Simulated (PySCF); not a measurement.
Ga(H)2(Cl)(OH2) (ClGaH4O), SMILES O.[Cl][GaH2] (of its parts, which are bonded in the computed structure), neutral, multiplicity 1. Atoms are numbered in the order given.

```xyz
7

Ga     0.6871    -0.2410    -0.0038
H      1.1440    -1.1668     1.1610
H      1.5537     0.3786    -1.1493
Cl    -1.4445    -0.4785    -0.5502
O      0.1226     1.5641     1.0060
H     -0.8407     1.5175     0.8672
H      0.4176     2.3630     0.5461
```
Charge 0, spin multiplicity 1.

Geometry optimised at ωB97X-D3(BJ)/def2-SVP.

These are PySCF with B3LYP/pcSseg-1 values and carry that method's errors.

GIAO shieldings, no solvent; atoms listed in one row are averaged. δ = σ(ref) − σ: ¹H against TMS (σ = 31.68 ppm); ³⁵Cl against HCl (σ = 933.3 ppm); ¹⁷O against H2O (σ = 333.8 ppm), references at their B3LYP-D3(BJ)/def2-TZVP geometries, non-relativistic (without spin–orbit terms, shifts of atoms bonded to Cl or Br come out too high).

Computed chemical shifts:
```csv
nucleus,atoms,count,δ (ppm)
¹H,"H2, H3",2,5.34
¹H,H7,1,3.24
¹H,H6,1,3.00
³⁵Cl,Cl4,1,12.5
¹⁷O,O5,1,54.8
```
